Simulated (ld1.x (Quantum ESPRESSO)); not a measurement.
## Fm (Z = 100), TM: configuration errors across variants

- Element: fermium (Fm)
- Generator: ld1.x (Quantum ESPRESSO) 7.5
- Type: norm-conserving Troullier–Martins (Kleinman–Bylander form)
- Functional: LDA (PZ)
- Relativity: scalar-relativistic
- Frozen core: [Xe] 4f14 5d10 6s2
- Valence charge: 20
- Reference configuration: 5f12 6p6 6d0 7s2 7p0
- Partial waves: 7s (bound): rc 2.30 bohr; 6p (bound): rc 1.65 bohr; 5f (bound): rc 1.40 bohr; 6d (bound, empty): rc 0.70 bohr
- Local potential: the d channel
- Core correction: Bessel-smoothed model core, default radius (core density twice the valence density)

All-electron excitation energies from the reference (eV): (1) 5f12 6p6 6d0 7s1 7p0 7.012; (2) 5f12 6p6 6d0 7s0 7p0 19.910; (3) 5f11 6p6 6d0 7s0 7p0 47.338; (4) 5f13 6p6 6d0 7s0 7p0 6.662; (5) 5f12 6p6 6d0 7s1 7p1 3.542; (6) 5f12 6p6 6d0 7s0 7p1 11.693; (7) 5f12 6p6 6d0 7s2 7p0 spin -0.514; (8) 5f12 6p6 6d0 7s1 7p0 spin 6.278.

Spin tests fill each open shell by Hund’s rule, majority spin first.

For the base: The 6d radius (0.70 bohr) lies inside the outermost node of the all-electron wave (0.91 bohr), which a nodeless pseudo-wave cannot match soundly.

The default core radius of the base comes out at 0.81 bohr.

Tests that are not counted but printed errors over 1 eV. “base”: 5f11 6p6 6d1 7s2 7p0 (solver errors, printed error -3.3 eV). “wave 7s (bound): rc 2.30 bohr becomes 7s (bound): rc 2.20 bohr”: 5f11 6p6 6d1 7s2 7p0 (solver errors, printed error -3.3 eV). “wave 5f (bound): rc 1.40 bohr becomes 5f (bound): rc 1.88 bohr”: 5f11 6p6 6d1 7s2 7p0 (solver errors, printed error -3.3 eV). “local potential all-electron potential smoothed inside 0.60 bohr (lloc = -1)”: 5f13 6p6 6d0 7s0 7p0 (solver errors, printed error -3324 eV); 5f11 6p6 6d1 7s2 7p0 (solver errors, printed error -3.3 eV); 2 more. “core correction Bessel-smoothed model core inside 0.42 bohr”: 5f11 6p6 6d1 7s2 7p0 (solver errors, printed error -3.3 eV).

1 further variants failed, have other tests or too few solved ones, and are left out.

A true bound ghost makes a file unfit for plane-wave use even where its test errors are small: the radial tests pick states by their node count and pass the ghost by. Where a test does run into it, the solver fails or the error is huge.

Errors AE − PS in meV (a dash: test not solved or not reliable):

| change | (1) | (2) | (3) | (4) | (5) | (6) | (7) | (8) | bound ghosts |
| --- | --- | --- | --- | --- | --- | --- | --- | --- | --- |
| base | -5.7 | -24 | -22 | -170 | -12 | -31 | +28 | +15 | s, d (extra level of the local part), p |
| wave 7s (bound): rc 2.30 bohr becomes 7s (bound): rc 2.20 bohr | -5.4 | -20 | -70 | -135 | -11 | -29 | +28 | +15 | s, d (extra level of the local part), p |
| wave 5f (bound): rc 1.40 bohr becomes 5f (bound): rc 1.88 bohr | -5.6 | -23 | -0.1 | -152 | -12 | -31 | +58 | +44 | s, d (extra level of the local part), p |
| local potential all-electron potential smoothed inside 0.60 bohr (lloc = -1) | -6.0 | -24 | -38 | – | – | – | +28 | +14 | s, p, d |
| core correction Bessel-smoothed model core inside 0.42 bohr | -5.7 | -24 | -22 | -170 | -12 | -31 | +30 | +16 | s, d (extra level of the local part), p |

Give the same row for: wave 6d (bound): rc 0.70 bohr becomes 6d (bound): rc 0.56 bohr.

-0.7, -24, +61, -128, –, –, +30, +22; bound ghosts: s, p, d (extra level of the local part). Not counted: 5f12 6p6 6d0 7s1 7p1 (solver errors, printed error +4.9 eV); 5f11 6p6 6d1 7s2 7p0 (solver errors, printed error -30.6 eV).

Time and hardware: 6 timed runs behind this took 2.9 to 3.3 s of wall time each (median 3 s), on one thread (processor not recorded).
